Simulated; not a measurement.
`O=C[SiH](O)CO` + `NCF` → `O=CNCF` + `OC[SiH2]O`  (substitution at a C–Si bond)

Isolated molecules relaxed with PBE0-D4/def2-TZVP; ΔE leaves out vibrations. CBS: MP2 limit from def2 TZ/QZ plus the TZ coupled-cluster correction, frozen cores. DFT in def2-TZVPP. B3LYP here is the variant with VWN-RPA as its local correlation; programs differ in this. One conformer a species, not always the lowest.

`O=C[SiH](O)CO`:

Z-matrix (Å, degrees):
```
Si
C 1 1.924
C 1 1.879 2 112.4
O 1 1.644 2 102.7 3 115.1
H 1 1.490 2 109.2 3 -124.4
O 2 1.211 1 117.4 3 -120.3
H 2 1.114 1 123.6 3 59.9
O 3 1.419 1 110.4 2 62.4
H 3 1.100 1 110.7 2 -173.2
H 3 1.094 1 110.5 2 -55.9
H 4 0.965 1 112.0 2 9.0
H 8 0.962 3 107.9 1 51.0
```

`NCF`:

Z-matrix (Å, degrees):
```
C
F 1 1.406
N 1 1.402 2 113.7
H 1 1.092 2 106.1 3 121.3
H 1 1.092 2 106.1 3 -121.3
H 3 1.010 1 112.8 2 62.5
H 3 1.010 1 112.8 2 -62.5
```

`O=CNCF`:

Z-matrix (Å, degrees):
```
C
F 1 1.384
N 1 1.414 2 111.2
H 1 1.089 2 108.1 3 119.0
H 1 1.091 2 107.0 3 -120.7
C 3 1.365 1 122.5 2 94.4
H 3 1.006 1 118.9 2 -75.0
O 6 1.203 3 125.0 1 6.0
H 6 1.105 3 112.0 1 -175.3
```

`OC[SiH2]O`:

```xyz
10

O     0.492    1.206    1.333
C    -0.372    1.028    0.217
Si    0.180   -0.449   -0.809
O     0.449   -1.704    0.240
H     0.645    0.343    1.731
H    -0.325    1.948   -0.375
H    -1.420    0.919    0.535
H    -0.853   -0.813   -1.821
H     1.481   -0.176   -1.465
H    -0.278   -2.302    0.414
```

Question: Is it downhill or uphill in electronic energy at CCSD(T)/CBS, and by how much? (Estimate.)

Answer: Computed: Downhill: ΔE = -39.1 kJ/mol.

Question: What do these levels give: B3LYP-D4, r2SCAN, B3LYP, HF/def2-TZVPP, MP2/def2-TZVPP, CCSD(T)/def2-TZVPP? (Best estimate.)

Answer: Computed: B3LYP-D4 -45.5, r2SCAN -50.7, B3LYP -48.0, HF/def2-TZVPP -54.0, MP2/def2-TZVPP -45.9, CCSD(T)/def2-TZVPP -41.1 kJ/mol.

Largest T1 diagnostic among the species: 0.014.

In def2-TZVPP, CCSD(T) changes the Hartree–Fock value by +12.9 kJ/mol (the triples alone add +0.4 kJ/mol) and MP2 changes it by +8.1 kJ/mol.

Wall-clock times of runs on species here (7 to 12 atoms): PBE0-D4/def2-TZVPP single point (4 runs), 1.1 to 9.5 s each on 2 to 4 threads; B3LYP-D4/def2-TZVPP single point (4 runs), 1.4 to 13 s each on 2 to 4 threads; PBE0-D4/def2-TZVP relaxation (4 runs), 8 s to 3.4 min each on 2 to 4 threads; PBE0-D4/def2-TZVP vibrational analysis (3 runs), 32 s to 2.7 min each on 2 threads; CCSD(T)/def2-TZVPP single point (4 runs), 13 s to 6.7 min each on 2 to 4 threads. They ran on various AMD EPYC, Arm Neoverse and Intel Xeon processors. The hosts were shared with other jobs. The program was a development build.
